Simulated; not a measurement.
Effect of the nuclear size on neutral dubnium, [Rn] 5f14 6d3 7s2. All-electron calculation, Dirac Kohn-Sham, PBE, spin-unpolarised, spherical densities, finite nucleus; open shells are shared between the two j in proportion to 2j + 1; Fermi nuclear charge, rms radius 5.96 fm. Program: a radial shooting solver on a logarithmic mesh with Libxc functionals. The rms radius is varied about that value; shifts are against it.

| rms radius (fm) | total energy shift (eV) | density at nucleus (e/bohr^3) | 1s1/2 shift (meV) | 2s1/2 shift (meV) | 6s1/2 shift (meV) | 6p1/2 shift (meV) | 7s1/2 shift (meV) | 6d5/2 shift (meV) | 7p1/2 (empty) shift (meV) |
|---|---|---|---|---|---|---|---|---|---|
| 4.9229 | -430 | 2.181e+07 | -158000 | -31000 | -122 | -7.26 | -9.65 | 4.81 | 1.34 |
| 5.4056 | -232 | 2.027e+07 | -85500 | -16700 | -65.7 | -3.93 | -5.20 | 2.60 | 0.724 |
| 5.9599 | 0 | 1.878e+07 | 0.000 | 0.000 | 0.000 | 0.000 | 0.000 | 0.000 | 0.000 |
| 6.4009 | 188 | 1.776e+07 | 69300 | 13500 | 53.2 | 3.22 | 4.21 | -2.11 | -0.586 |
| 6.8062 | 364 | 1.692e+07 | 134000 | 26200 | 103 | 6.24 | 8.13 | -4.07 | -1.13 |

Slopes of the eigenvalues against <r^2> in GHz/fm^2, as finite differences over the two radii next to the reference (eigenvalue slopes, not the field-shift constants of lines): 1s1/2 3190000, 2s1/2 623000, 6s1/2 2450, 6p1/2 147, 7s1/2 194, 6d5/2 -96.8, 7p1/2 (empty) -26.9.

Time and hardware: 5 timed runs behind this needed 0.22 s of wall time each, on one thread of Arm Neoverse V2. The hosts were shared, so the times are rough.
